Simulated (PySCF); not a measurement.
Cost against size for one kind of job: PBE0-D3(BJ)/def2-SVP geometry optimisation, gas phase (PySCF 2.14.0); work: geometry optimisation from a GFN2-xTB start shaken at random. Hardware: Arm Neoverse V1, one thread, on a shared host. Other jobs ran on the host; a repeat could differ by tens of per cent or more. Peak memory is the resident size of the whole Python process, interpreter and libraries included.

```
    species (SMILES)  atoms  electrons  basis functions  SCF cycles  gradient evaluations  wall time  peak memory
          [H]/P=C\CC     11         40               95          55                     8       21 s     0.39 GiB
       NC(=O)C[SiH3]     12         48              109          80                    12          ?            ?
       C#CC(=C)C(F)F     11         52              118          81                    11          ?            ?
       C#C/C(=C/F)CF     11         52              118          61                     8       47 s     0.51 GiB
      O[SiH2]c1ncon1     11         60              122          63                     9       60 s     0.49 GiB
C[O][Ge@H]([CH3])[F]     12         68              123         195                    29    3.2 min     0.51 GiB
B[Si@H]1C[C@@H](F)C1     14         54              128          51                     8       55 s     0.51 GiB
```

Question: Estimate the withheld figures.

Answer: `NC(=O)C[SiH3]`: 45 s, 0.46 GiB; `C#CC(=C)C(F)F`: 56 s, 0.51 GiB.

Question: Which species took longest, and how many times the shortest run?

Answer: `C[O][Ge@H]([CH3])[F]`, at 3.2 min: about 9.1 times the shortest (21 s).
